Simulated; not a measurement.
C₈H₁₄MnO₆⁻, that is trans-Mn(MeOH)2(malonaldehydate)2 with one electron more. Total charge -1; quintet. Geometry r2SCAN-D4/def2-SVP, that of the neutral sextet.

```xyz
29

Mn    0.163   -0.076   -0.163
O     1.482    1.636    0.443
C     2.383    1.476    1.536
H     0.901    2.395    0.597
H     3.110    2.304    1.572
H     2.913    0.531    1.362
H     1.848    1.405    2.498
O    -1.509   -1.564   -0.360
C    -2.611   -1.288   -1.220
H    -1.825   -1.782    0.529
H    -3.190   -2.204   -1.425
H    -2.183   -0.908   -2.157
H    -3.275   -0.515   -0.797
O     1.928   -1.213   -0.192
C     2.544   -1.616   -1.217
C     2.198   -1.403   -2.564
C     1.070   -0.676   -2.987
O     0.206   -0.108   -2.262
H     3.469   -2.210   -1.038
H     2.848   -1.829   -3.333
H     0.926   -0.593   -4.088
O    -1.277    1.519   -0.014
C    -2.004    1.806    0.976
C    -1.997    1.202    2.249
C    -1.147    0.143    2.626
O    -0.292   -0.448    1.912
H    -2.734    2.637    0.838
H    -2.691    1.589    3.000
H    -1.252   -0.212    3.678
```

HSE06 is defined as in plane-wave codes, on full-range PBE exchange. Single mean-field runs in def2-TZVP are fitted with def2-universal-jkfit. At PBE-D4/def2-TZVP, BLYP-D4/def2-TZVP, r2SCAN-D4/def2-TZVP, PBE0-D4/def2-TZVP and others the charge -1 quintet is spin-contaminated (final ⟨S²⟩ up to 6.89, 6.00 for a pure state). At PBE-D4/def2-TZVP, BLYP-D4/def2-TZVP, r2SCAN-D4/def2-TZVP, PBE0-D4/def2-TZVP and others the highest occupied level of the charge -1 quintet lies above zero (up to 1.86 eV). Energy differences disagree on whether the electron is bound (positive means bound): 0.33 eV (vertical, against the charge 0 sextet, at BLYP-D4/def2-TZVP), but -0.50 eV at B2PLYP/def2-TZVP.

(1) Estimate the α-spin orbital energies around the gap (eV) with PBE-D4/def2-TZVP, BLYP-D4/def2-TZVP, r2SCAN-D4/def2-TZVP, PBE0-D4/def2-TZVP, HSE06-D4/def2-TZVP.

Results:

(1) 
```csv
orbital,PBE-D4/def2-TZVP,BLYP-D4/def2-TZVP,r2SCAN-D4/def2-TZVP,PBE0-D4/def2-TZVP,HSE06-D4/def2-TZVP
HOMO−5,-1.20,-1.06,-1.44,-3.16,-2.77
HOMO−4,-0.65,-0.32,-1.36,-2.75,-2.35
HOMO−3,-0.49,-0.18,-1.23,-2.23,-1.82
HOMO−2,-0.27,-0.01,-0.80,-2.10,-1.70
HOMO−1,0.40,0.67,-0.29,-1.90,-1.52
HOMO,1.21,1.43,0.60,-1.06,-0.66
LUMO,2.47,2.58,2.77,3.37,3.02
LUMO+1,2.52,2.64,2.89,3.75,3.33
LUMO+2,3.16,3.18,3.71,4.00,3.63
LUMO+3,3.63,3.63,4.22,4.55,4.17
LUMO+4,4.16,4.14,4.88,5.00,4.64
LUMO+5,4.17,4.15,4.90,5.04,4.67
β HOMO,1.74,1.86,1.77,1.48,1.79
β LUMO,2.06,2.20,2.01,2.45,2.15
```

Timing: 5 timed runs behind this (inputs of 29 atoms) took 4.5 to 10 s of wall time each (median 5.5 s), on one NVIDIA H100 GPU, with 2 threads of AMD EPYC 7R13. Among them: BLYP-D4/def2-TZVP single point, 5 s; PBE-D4/def2-TZVP single point, 5.5 s; r2SCAN-D4/def2-TZVP single point, 7 s; PBE0-D4/def2-TZVP single point, 10 s. Launch command: `dft run in.yaml --threads 2 --pin off --events-out ev --progress --plain --max-ram 31744MiB --backend cuda --devices 0, --max-vram 18GiB`. This isn't a like-for-like benchmark. The hosts and some GPUs were shared with other jobs. The program was a development build.
